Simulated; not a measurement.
C₃H₅BF₂ (charge +1): a saddle search.

in.yaml

```yaml
crystal:
  periodic: [false, false, false]
  atoms:
    - {symbol: B, position_ang: [-0.464500, -0.612900, -0.415600]}
    - {symbol: C, position_ang: [0.912100, 0.469400, -0.627600]}
    - {symbol: F, position_ang: [-1.360700, -0.256700, -1.386700]}
    - {symbol: F, position_ang: [0.040000, -1.876400, -0.564100]}
    - {symbol: C, position_ang: [-1.116000, -0.403400, 1.106300]}
    - {symbol: C, position_ang: [-0.159300, 0.422000, 1.098800]}
    - {symbol: H, position_ang: [1.092400, 0.106600, -1.644100]}
    - {symbol: H, position_ang: [1.818200, 0.268100, -0.066700]}
    - {symbol: H, position_ang: [0.723200, 1.533800, -0.712700]}
    - {symbol: H, position_ang: [-1.920900, -0.822800, 1.653400]}
    - {symbol: H, position_ang: [0.435500, 1.172400, 1.559000]}
basis:
  gaussian: {orbitals: def2-SVP}
total_charge: 1
hamiltonian: {xc: pbe0, dispersion: d4}
saddle:
  max_steps: 30
  mode_guess:
    - [-0.3869, -0.2850, 0.1039]
    - [-0.0459, 0.1026, 0.2825]
    - [0.0694, -0.0014, -0.1875]
    - [0.1085, -0.0348, -0.1628]
    - [0.0999, -0.0571, -0.2834]
    - [0.2450, 0.0123, -0.3994]
    - [-0.2615, -0.0610, 0.2865]
    - [0.0510, 0.0343, 0.0425]
    - [0.0392, 0.0702, 0.0434]
    - [0.1325, 0.2086, 0.1795]
    - [-0.0512, 0.0112, 0.0946]
```

Launched with

```bash
dft run in.yaml --threads 8 --pin off --events-out ev --progress --plain --max-ram 19148MiB
```

The run's output:

```
Functional definition: PBE0
  name "PBE0"
  cite "Adamo & Barone, J. Chem. Phys. 110, 6158 (1999) doi:10.1063/1.478522"
  cite "Perdew, Burke & Ernzerhof, Phys. Rev. Lett. 77, 3865 (1996) doi:10.1103/PhysRevLett.77.3865"
  parent pbe
  parameter a = 0.25
  parameter kappa = 0.804
  parameter beta = 0.06672455060314922
  exchange = (1 - a)*pbe_x(kappa = kappa, mu = beta*pi^2/3) + a*exact_x
  correlation = pbe_c(beta = beta)
1209 factors; integrals over basis functions are off by at most 4.1e-4 eV
mean field evaluation 1: about -9266.5411 eV, gradient 6.6e1 eV
mean field evaluation 2: about -9266.6274 eV, gradient 6.6e1 eV
mean field evaluation 4: about -9274.1154 eV, gradient 2.0e1 eV
mean field evaluation 8: about -9275.0310 eV, gradient 3.2e-1 eV
mean field evaluation 16: about -9275.0313 eV, gradient 2.8e-4 eV
mean field -9275.03129218 eV, -340.8511131454 hartree, gradient 3.4e-5 eV, S^2 0.750000; 2 other end points of the search recorded, 0 dependent functions left out
the calculation of the forces begins
reference -9275.03131385 eV, -340.8511139421 hartree; 23, 22 occupied and 86, 87 virtual orbitals, 1209 factors
these checks for a lower state are left out or cut short: stability, starts, cluster_reference, orbital_swaps, neighbouring_geometries, increment
1209 factors; integrals over basis functions are off by at most 4.1e-4 eV
mean field evaluation 32: about -9274.9586 eV, gradient 5.9e-1 eV
mean field -9275.03367969 eV, -340.8512008850 hartree, gradient 5.3e-6 eV, S^2 0.750000; 0 other end points of the search recorded, 0 dependent functions left out
the calculation of the forces begins
reference -9275.03370137 eV, -340.8512016818 hartree; 23, 22 occupied and 86, 87 virtual orbitals, 1209 factors
these checks for a lower state are left out or cut short: stability, starts, cluster_reference, orbital_swaps, neighbouring_geometries, increment
1209 factors; integrals over basis functions are off by at most 4.1e-4 eV
mean field -9275.04330373 eV, -340.8515545618 hartree, gradient 8.7e-6 eV, S^2 0.750000; 0 other end points of the search recorded, 0 dependent functions left out
the calculation of the forces begins
reference -9275.04332541 eV, -340.8515553586 hartree; 23, 22 occupied and 86, 87 virtual orbitals, 1209 factors
saddle step   1: F+E_penalty+E_count = -9275.18460270 eV  max|allowed force component| = 3.649e0 eV/Å  curvature = -4.8900 eV/Å²  mode residual = 1.43e1 eV/Å²  Δτ_max = 0.0000 Å  (1 rotations, 3 force calls, 95 SCF iters)  cluster: 3 rotations left out, max|force component along them| = 8.849e-8 eV/Å
saddle step   2: F+E_penalty+E_count = -9275.61006665 eV  max|allowed force component| = 1.984e0 eV/Å  curvature = -6.2849 eV/Å²  mode residual = 6.46e0 eV/Å²  Δτ_max = 0.2000 Å  (1 rotations, 3 force calls, 73 SCF iters)  cluster: 3 rotations left out, max|force component along them| = 1.391e-7 eV/Å
saddle step   3: F+E_penalty+E_count = -9275.78772448 eV  max|allowed force component| = 1.445e0 eV/Å  curvature = -6.0221 eV/Å²  mode residual = 6.03e0 eV/Å²  Δτ_max = 0.0998 Å  (1 rotations, 3 force calls, 72 SCF iters)  cluster: 3 rotations left out, max|force component along them| = 4.563e-8 eV/Å
saddle step   4: F+E_penalty+E_count = -9275.89384166 eV  max|allowed force component| = 6.291e-1 eV/Å  curvature = -5.8324 eV/Å²  mode residual = 4.33e0 eV/Å²  Δτ_max = 0.0815 Å  (1 rotations, 3 force calls, 75 SCF iters)  cluster: 3 rotations left out, max|force component along them| = 9.465e-8 eV/Å
saddle step   5: F+E_penalty+E_count = -9275.93433115 eV  max|allowed force component| = 3.446e-1 eV/Å  curvature = -5.3986 eV/Å²  mode residual = 2.60e0 eV/Å²  Δτ_max = 0.0514 Å  (1 rotations, 3 force calls, 71 SCF iters)  cluster: 3 rotations left out, max|force component along them| = 8.143e-8 eV/Å
saddle step   6: F+E_penalty+E_count = -9275.94897205 eV  max|allowed force component| = 2.919e-1 eV/Å  curvature = -5.1136 eV/Å²  mode residual = 3.09e0 eV/Å²  Δτ_max = 0.0180 Å  (1 rotations, 3 force calls, 72 SCF iters)  cluster: 3 rotations left out, max|force component along them| = 3.112e-8 eV/Å
saddle step   7: F+E_penalty+E_count = -9275.97086118 eV  max|allowed force component| = 2.786e-1 eV/Å  curvature = -4.1288 eV/Å²  mode residual = 2.47e0 eV/Å²  Δτ_max = 0.0530 Å  (1 rotations, 3 force calls, 72 SCF iters)  cluster: 3 rotations left out, max|force component along them| = 6.609e-8 eV/Å
saddle step   8: F+E_penalty+E_count = -9275.98197386 eV  max|allowed force component| = 2.606e-1 eV/Å  curvature = -3.4315 eV/Å²  mode residual = 2.71e0 eV/Å²  Δτ_max = 0.0419 Å  (1 rotations, 3 force calls, 74 SCF iters)  cluster: 3 rotations left out, max|force component along them| = 1.576e-7 eV/Å
saddle step   9: F+E_penalty+E_count = -9275.98726667 eV  max|allowed force component| = 2.992e-1 eV/Å  curvature = -2.7068 eV/Å²  mode residual = 1.66e0 eV/Å²  Δτ_max = 0.0492 Å  (1 rotations, 3 force calls, 74 SCF iters)  cluster: 3 rotations left out, max|force component along them| = 2.436e-8 eV/Å
saddle step  10: F+E_penalty+E_count = -9275.99542064 eV  max|allowed force component| = 1.783e-1 eV/Å  curvature = -2.7467 eV/Å²  mode residual = 1.79e0 eV/Å²  Δτ_max = 0.0204 Å  (1 rotations, 3 force calls, 75 SCF iters)  cluster: 3 rotations left out, max|force component along them| = 4.998e-8 eV/Å
saddle step  11: F+E_penalty+E_count = -9276.00161557 eV  max|allowed force component| = 1.234e-1 eV/Å  curvature = -2.7595 eV/Å²  mode residual = 1.57e0 eV/Å²  Δτ_max = 0.0193 Å  (1 rotations, 3 force calls, 75 SCF iters)  cluster: 3 rotations left out, max|force component along them| = 5.364e-8 eV/Å
saddle step  12: F+E_penalty+E_count = -9276.00447048 eV  max|allowed force component| = 1.008e-1 eV/Å  curvature = -2.5331 eV/Å²  mode residual = 1.86e0 eV/Å²  Δτ_max = 0.0240 Å  (1 rotations, 3 force calls, 75 SCF iters)  cluster: 3 rotations left out, max|force component along them| = 7.299e-8 eV/Å
saddle step  13: F+E_penalty+E_count = -9276.00438351 eV  max|allowed force component| = 1.274e-1 eV/Å  curvature = -2.2214 eV/Å²  mode residual = 1.42e0 eV/Å²  Δτ_max = 0.0260 Å  (1 rotations, 3 force calls, 75 SCF iters)  cluster: 3 rotations left out, max|force component along them| = 6.922e-8 eV/Å
saddle step  14: F+E_penalty+E_count = -9276.00571927 eV  max|allowed force component| = 7.056e-2 eV/Å  curvature = -2.1020 eV/Å²  mode residual = 1.75e0 eV/Å²  Δτ_max = 0.0114 Å  (1 rotations, 3 force calls, 77 SCF iters)  cluster: 3 rotations left out, max|force component along them| = 3.586e-8 eV/Å
saddle step  15: F+E_penalty+E_count = -9276.00814631 eV  max|allowed force component| = 1.073e-1 eV/Å  curvature = -1.6820 eV/Å²  mode residual = 1.05e0 eV/Å²  Δτ_max = 0.0358 Å  (1 rotations, 3 force calls, 74 SCF iters)  cluster: 3 rotations left out, max|force component along them| = 7.293e-8 eV/Å
saddle step  16: F+E_penalty+E_count = -9276.01262583 eV  max|allowed force component| = 1.818e-1 eV/Å  curvature = -1.1871 eV/Å²  mode residual = 1.75e0 eV/Å²  Δτ_max = 0.0465 Å  (1 rotations, 3 force calls, 74 SCF iters)  cluster: 3 rotations left out, max|force component along them| = 8.858e-8 eV/Å
saddle step  17: F+E_penalty+E_count = -9276.01583959 eV  max|allowed force component| = 3.506e-1 eV/Å  curvature = -0.0331 eV/Å²  mode residual = 2.14e0 eV/Å²  Δτ_max = 0.1561 Å  (1 rotations, 3 force calls, 75 SCF iters)  cluster: 3 rotations left out, max|force component along them| = 1.186e-7 eV/Å
saddle step  18: F+E_penalty+E_count = -9276.01682300 eV  max|allowed force component| = 2.197e-1 eV/Å  curvature = -0.6563 eV/Å²  mode residual = 1.72e0 eV/Å²  Δτ_max = 0.1089 Å  (1 rotations, 3 force calls, 75 SCF iters)  cluster: 3 rotations left out, max|force component along them| = 1.776e-8 eV/Å
saddle step  19: F+E_penalty+E_count = -9276.01757259 eV  max|allowed force component| = 1.000e-1 eV/Å  curvature = -0.8245 eV/Å²  mode residual = 1.29e0 eV/Å²  Δτ_max = 0.0090 Å  (1 rotations, 3 force calls, 71 SCF iters)  cluster: 3 rotations left out, max|force component along them| = 2.368e-7 eV/Å
saddle step  20: F+E_penalty+E_count = -9276.01692101 eV  max|allowed force component| = 1.285e-1 eV/Å  curvature = -1.0813 eV/Å²  mode residual = 1.16e0 eV/Å²  Δτ_max = 0.0140 Å  (1 rotations, 3 force calls, 82 SCF iters)  cluster: 3 rotations left out, max|force component along them| = 7.786e-8 eV/Å
saddle step  21: F+E_penalty+E_count = -9276.01789944 eV  max|allowed force component| = 1.833e-1 eV/Å  curvature = -1.8727 eV/Å²  mode residual = 1.93e0 eV/Å²  Δτ_max = 0.0499 Å  (1 rotations, 3 force calls, 76 SCF iters)  cluster: 3 rotations left out, max|force component along them| = 1.866e-7 eV/Å
saddle step  22: F+E_penalty+E_count = -9276.03952386 eV  max|allowed force component| = 3.175e-1 eV/Å  curvature = -2.3981 eV/Å²  mode residual = 2.15e0 eV/Å²  Δτ_max = 0.1043 Å  (1 rotations, 3 force calls, 75 SCF iters)  cluster: 3 rotations left out, max|force component along them| = 9.070e-8 eV/Å
saddle step  23: F+E_penalty+E_count = -9276.05101447 eV  max|allowed force component| = 1.883e-1 eV/Å  curvature = -2.3218 eV/Å²  mode residual = 1.75e0 eV/Å²  Δτ_max = 0.0282 Å  (1 rotations, 3 force calls, 76 SCF iters)  cluster: 3 rotations left out, max|force component along them| = 1.246e-7 eV/Å
saddle step  24: F+E_penalty+E_count = -9276.05619452 eV  max|allowed force component| = 2.381e-1 eV/Å  curvature = -1.9592 eV/Å²  mode residual = 1.50e0 eV/Å²  Δτ_max = 0.0577 Å  (1 rotations, 3 force calls, 76 SCF iters)  cluster: 3 rotations left out, max|force component along them| = 1.850e-7 eV/Å
saddle step  25: F+E_penalty+E_count = -9276.06574747 eV  max|allowed force component| = 3.333e-1 eV/Å  curvature = -1.5673 eV/Å²  mode residual = 1.62e0 eV/Å²  Δτ_max = 0.0816 Å  (1 rotations, 3 force calls, 75 SCF iters)  cluster: 3 rotations left out, max|force component along them| = 1.578e-7 eV/Å
saddle step  26: F+E_penalty+E_count = -9276.08940265 eV  max|allowed force component| = 4.961e-1 eV/Å  curvature = -0.3713 eV/Å²  mode residual = 2.23e0 eV/Å²  Δτ_max = 0.2000 Å  (1 rotations, 3 force calls, 75 SCF iters)  cluster: 3 rotations left out, max|force component along them| = 1.894e-7 eV/Å
saddle step  27: F+E_penalty+E_count = -9276.10711730 eV  max|allowed force component| = 3.074e-1 eV/Å  curvature = -0.7076 eV/Å²  mode residual = 1.28e0 eV/Å²  Δτ_max = 0.0205 Å  (1 rotations, 3 force calls, 84 SCF iters)  cluster: 3 rotations left out, max|force component along them| = 7.975e-8 eV/Å
saddle step  28: F+E_penalty+E_count = -9276.11789375 eV  max|allowed force component| = 1.943e-1 eV/Å  curvature = -0.9753 eV/Å²  mode residual = 1.80e0 eV/Å²  Δτ_max = 0.0239 Å  (1 rotations, 3 force calls, 78 SCF iters)  cluster: 3 rotations left out, max|force component along them| = 8.380e-8 eV/Å
saddle step  29: F+E_penalty+E_count = -9276.12724127 eV  max|allowed force component| = 1.721e-1 eV/Å  curvature = -0.9645 eV/Å²  mode residual = 1.21e0 eV/Å²  Δτ_max = 0.0439 Å  (1 rotations, 3 force calls, 77 SCF iters)  cluster: 3 rotations left out, max|force component along them| = 2.421e-7 eV/Å
saddle step  30: F+E_penalty+E_count = -9276.14002383 eV  max|allowed force component| = 2.180e-1 eV/Å  curvature = -0.4441 eV/Å²  mode residual = 1.69e0 eV/Å²  Δτ_max = 0.0979 Å  (1 rotations, 3 force calls, 82 SCF iters)  cluster: 3 rotations left out, max|force component along them| = 2.113e-7 eV/Å
Error: the saddle search did not converge after 30 steps: max|allowed force component| = 2.18e-1 eV/Å (threshold 5.0e-2). At the last step the curvature along the mode is -0.444 eV/Å² (extrapolated from the last rotation, not read by a force call), negative, as on the way to a saddle point. To go on, set a larger `saddle.max_steps` (a set value also replaces the default of 250 for a search that goes on from a second negative curvature), or search again from the last step's geometry and mode. From 1 of its steps this search moved with no negative curvature along its mode to follow. A search started from a geometry of this one does not count those moves and, where it converges, warns only of its own. With `saddle.order_check` unset, a search from the last step can check the order less strictly than this one. `saddle.order_check: true` asks for the full check and warns where it cannot tell. Where this run's directory can be resumed (`checkpoint.write`), a resume goes on for up to `saddle.max_steps` more
F+E_penalty+E_count at the last step = -9276.14002383 eV
to start another search from the last step: its geometry and its mode (saddle.mode_guess, Cartesian), with saddle.order_check: true (the message says why):
  atoms:
    - { symbol: B, position_ang: [-0.43940626, -0.40869048, -0.71441131] }
    - { symbol: C, position_ang: [1.08570364, 0.39742001, -0.63763087] }
    - { symbol: F, position_ang: [-1.34399942, 0.19823987, -1.42482791] }
    - { symbol: F, position_ang: [-0.37129555, -1.71295199, -0.59260775] }
    - { symbol: C, position_ang: [-0.98649200, -0.50798505, 1.52703456] }
    - { symbol: C, position_ang: [-0.40593549, 0.51228911, 1.11115199] }
    - { symbol: H, position_ang: [1.23126669, -0.19471612, -1.58227009] }
    - { symbol: H, position_ang: [1.84360819, 0.09590078, 0.09413537] }
    - { symbol: H, position_ang: [1.02297332, 1.47136798, -0.83831465] }
    - { symbol: H, position_ang: [-1.49970228, -1.41492583, 1.84429404] }
    - { symbol: H, position_ang: [-0.13672083, 1.56415171, 1.21344662] }
  mode_guess:
    - [-0.10509566, -0.00688788, -0.02784562]
    - [-0.23453637, 0.03917434, 0.36163926]
    - [-0.04301376, -0.01381360, -0.11995741]
    - [-0.04552021, -0.02616402, -0.10928083]
    - [0.21552759, 0.03378529, -0.15298205]
    - [0.36974975, -0.12102017, -0.52384243]
    - [-0.26294159, -0.01503170, 0.35747500]
    - [0.01204879, 0.00136720, 0.09143719]
    - [0.00004656, 0.00961866, 0.13120374]
    - [0.14436239, 0.14810300, 0.02892904]
    - [-0.05062748, -0.04913113, -0.03677589]
  order_check: true


[the SCF lines of later steps are left out]
```

The run took about 100 s on 8 CPU threads of an Intel Xeon Platinum 8259CL (shared host).


The run did not converge within its limit. The charge typed is one more than that of the intended reaction, so any result belongs to that ion.